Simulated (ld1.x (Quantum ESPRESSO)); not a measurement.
Building the TM potential for astatine (PBEsol, scalar-relativistic).

Input for ld1.x (Quantum ESPRESSO) 7.5:

```
&input
   title='At', zed=85., rel=1, dft='PBESOL', iswitch=3,
   config='[Xe] 4f14 5d10 6s2 6p3',
   nld=3, rlderiv=2.35, eminld=-6.0, emaxld=5.0, deld=0.02
 /
 &inputp
   pseudotype=2, tm=.true., lloc=2,
   nlcc=.true., rcore=1.00,
   file_pseudopw='At.UPF', file_wfcaegen='ae.wfc', file_wfcncgen='nc.wfc', file_beta='beta', file_chi='chi'
 /
3
6S  1  0   2.00   0.00  1.70  1.70  0.0
6P  2  1   3.00   0.00  2.15  2.15  0.0
5D  3  2  10.00   0.00  1.15  1.15  0.0
 &test
   configts(1)='5d10 6s2 6p3'
 /
```

Command:

```bash
ld1.x < At.in > At.out
```

The program printed (shortened: banner, matrices, multipoles, cross overlaps and the repeated all-electron block are left out):

```
Program LD1 v.7.5
     --------------------------- All-electron run ----------------------------

     At
     scalar relativistic calculation

     atomic number is 85.00
     dft =PBESOL   lsd =0 sic =0 latt =0  beta=0.20 tr2=1.0E-14
     Exchange-correlation= PBESOL
                           (   1   4  10   8   0   0   0)
     mesh =1285 r(mesh) = 100.21809 a.u. xmin = -7.00 dx = 0.01250
     1 Ry =  13.60569312 eV, c = 137.03599908

     n l     nl                  e(Ry)          e(Ha)          e(eV)
     1 0     1S 1( 2.00)     -7050.8700     -3525.4350    -95931.9738
     2 0     2S 1( 2.00)     -1279.4227      -639.7114    -17407.4332
     2 1     2P 1( 6.00)     -1088.1050      -544.0525    -14804.4221
     3 0     3S 1( 2.00)      -313.2213      -156.6107     -4261.5935
     3 1     3P 1( 6.00)      -258.9676      -129.4838     -3523.4335
     4 0     4S 1( 2.00)       -74.8264       -37.4132     -1018.0648
     4 1     4P 1( 6.00)       -57.0642       -28.5321      -776.3976
     3 2     3D 1(10.00)      -206.2435      -103.1217     -2806.0857
     5 0     5S 1( 2.00)       -15.1196        -7.5598      -205.7122
     5 1     5P 1( 6.00)        -9.9916        -4.9958      -135.9432
     4 2     4D 1(10.00)       -37.3196       -18.6598      -507.7591
     4 3     4F 1(14.00)       -15.7136        -7.8568      -213.7939
     5 2     5D 1(10.00)        -4.3106        -2.1553       -58.6493
     6 0     6S 1( 2.00)        -2.7443        -1.3721       -37.3381
     6 1     6P 1( 3.00)        -1.7004        -0.8502       -23.1351

     final scf error:  3.7E-16 reached in  26 iterations

     Etot =  -45721.834306 Ry,  -22860.917153 Ha, -622077.246592 eV

     Ekin =   52267.705226 Ry,   26133.852613 Ha,  711138.357547 eV
     Encl = -114498.079133 Ry,  -57249.039566 Ha,-1557825.727855 eV
     Eh   =   17317.788590 Ry,    8658.894295 Ha,  235620.517127 eV
     Exc  =    -809.248989 Ry,    -404.624495 Ha,  -11010.393411 eV

     normalization and overlap integrals

     s(1S/1S) =  1.000000  <r> =   0.0153  <r2> =    0.0003  r(max) =   0.0093
     s(2S/2S) =  1.000000  <r> =   0.0643  <r2> =    0.0049  r(max) =   0.0541
     s(2P/2P) =  1.000000  <r> =   0.0588  <r2> =    0.0042  r(max) =   0.0454
     s(3S/3S) =  1.000000  <r> =   0.1659  <r2> =    0.0315  r(max) =   0.1526
     s(3P/3P) =  1.000000  <r> =   0.1685  <r2> =    0.0330  r(max) =   0.1545
     s(4S/4S) =  1.000000  <r> =   0.3633  <r2> =    0.1489  r(max) =   0.3438
     s(4P/4P) =  1.000000  <r> =   0.3885  <r2> =    0.1714  r(max) =   0.3614
     s(3D/3D) =  1.000000  <r> =   0.1528  <r2> =    0.0273  r(max) =   0.1249
     s(5S/5S) =  1.000000  <r> =   0.7881  <r2> =    0.6950  r(max) =   0.7370
     s(5P/5P) =  1.000000  <r> =   0.8946  <r2> =    0.9002  r(max) =   0.8145
     s(4D/4D) =  1.000000  <r> =   0.4065  <r2> =    0.1904  r(max) =   0.3706
     s(4F/4F) =  1.000000  <r> =   0.4177  <r2> =    0.2071  r(max) =   0.3270
     s(5D/5D) =  1.000000  <r> =   1.1181  <r2> =    1.4330  r(max) =   0.9703
     s(6S/6S) =  1.000000  <r> =   1.8829  <r2> =    3.9666  r(max) =   1.6818
     s(6P/6P) =  1.000000  <r> =   2.3487  <r2> =    6.1975  r(max) =   2.0800

     ------------------------ End of All-electron run ------------------------

     --------------------- Generating NC pseudopotential ---------------------

      Generating local pot.: lloc=2, matching radius rcloc =   1.1500

      Computing core charge for nlcc:

       r > 1.01 : true rho core
       r < 1.01 : rho core = a sin(br)/r    a=  19.66  b=   2.58

      Integrated core pseudo-charge :  10.52

      Wfc   6S  rcut= 1.703  Using Troullier-Martins method

      Wfc   6P  rcut= 2.133  Using Troullier-Martins method

     ------------------- End of pseudopotential generation -------------------

     Computing logarithmic derivative in   2.34226
     Computing logarithmic derivative in   2.34226
     Computing the partial wave expansion
     R is outside the sphere for l=    0 j= 0.00
     R is outside the sphere for l=    1 j= 0.00
       no projector for channel:   2

     ---------------------- Testing the pseudopotential ----------------------

     At
     scalar relativistic calculation

     atomic number is 85.00   valence charge is 17.00
     dft =PBESOL   lsd =0 sic =0 latt =0  beta=0.20 tr2=1.0E-14
     mesh =1285 r(mesh) = 100.21809 xmin = -7.00 dx = 0.01250

     n l     nl             e AE (Ry)        e PS (Ry)    De AE-PS (Ry)
     3 2     5D   1(10.00)       -4.31064       -4.31068        0.00004
     1 0     6S   1( 2.00)       -2.74430       -2.74431        0.00001
     2 1     6P   1( 3.00)       -1.70040       -1.70040        0.00000

     eps = 5.5E-15  iter =  6

     Etot =  -45721.834306 Ry,  -22860.917153 Ha, -622077.246592 eV
     Etotps =  -209.812654 Ry,    -104.906327 Ha,   -2854.646581 eV

     Ekin =      95.882123 Ry,      47.941061 Ha,    1304.542737 eV
     Encl =    -407.937659 Ry,    -203.968829 Ha,   -5550.274598 eV
     Ehrt =     140.023147 Ry,      70.011574 Ha,    1905.111974 eV
     Ecxc =     -43.842303 Ry,     -21.921151 Ha,    -596.504914 eV
     (Ecc =     -19.512638 Ry,      -9.756319 Ha,    -265.482962 eV)
     Epseu=       6.062037 Ry,       3.031019 Ha,      82.478220 eV

     ---------------------- End of pseudopotential test ----------------------
```

Note: ghost states, extra bound levels that the all-electron valence spectrum of the same l lacks: s at -118.5 eV, p at -44.5 eV. A true bound ghost makes a file unfit for plane-wave use.

Generation and configuration tests took about 1.4 s on one core of a shared server CPU.
